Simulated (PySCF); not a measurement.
Structure from NMR data

An unknown has the formula C$_{5}$H$_{5}$NO. Its calculated NMR data are:

$^{1}$H NMR (500 MHz, computed): δ 8.47 (d, 1H), 8.32 (s, 1H), 7.35 (m, 1H), 7.32 (m, 1H), 4.17 (br s, 1H).

$^{13}$C{$^{1}$H} NMR (computed): δ 160.3, 149.3, 142.6, 130.1, 126.7.

Isolated molecule, no relativistic terms, single conformer. NMR shieldings at B97-2/pcSseg-2/GIAO; structure optimised with PBE0-D3(BJ)/def2-TZVP; PySCF.

Shifts are taken against calculated references (same method and geometry level): TMS for $^{1}$H (σref 31.64), $^{13}$C (σref 185.38).

Question: Choose the structure that fits.
A. Oc1cccnc1
B. Oc1ccccn1
C. Oc1ccncc1
D. [O-][n+]1ccccc1

Answer: A. 

Rings plus π bonds: 4 (1 ring in the answer). 5 carbon signals for 5 carbons: no two carbons are equivalent. Carbon types of the structure: 1 × C, 4 × CH, leaving 1 H on heteroatoms. δC 160.3: aromatic carbon bearing oxygen; the electronegative substituent deshields the carbon that carries it. δC 149.3, 142.6: aromatic CH next to a ring nitrogen; the adjacent pyridine-type nitrogen withdraws density from it. δC 130.1, 126.7: aromatic CH; the aromatic region. δH 8.47, 8.32: hydrogen on an aromatic CH next to a ring nitrogen; ring current plus the neighbouring ring nitrogen. δH 4.17: hydrogen on a phenol-type oxygen; exchangeable; this is the value without hydrogen bonding to other molecules.

The others: Oc1ccncc1 would give 3 carbon signals, not 5; [O-][n+]1ccccc1 would give 3 carbon signals, not 5; Oc1ccccn1 has carbons computed at 170.8, 156.0, 146.2, 121.4, 112.5.

OH/NH shifts are gas-phase values; hydrogen bonding in solution moves them, usually downfield. Shifts are as computed. Against solution values, carbons near 30 ppm lie about +3 ppm off and those near 130 ppm about +7 ppm. Of 1211 compounds with measured shifts, 218 miss one by over three times the rms of a fit or turn the order of signals round; such compounds aren't used in these exercises. Multiplicities follow the n + 1 count of equivalent neighbours, as no J values were calculated; m marks all less simple cases, F and P coupling included.

Timing: 4 timed runs behind this (B97-2/pcSseg-2 NMR shielding; inputs of 12 atoms) needed 40 to 51 s of wall time each, on one thread of Arm Neoverse V1. The hosts were shared with other jobs, which can slow a run.
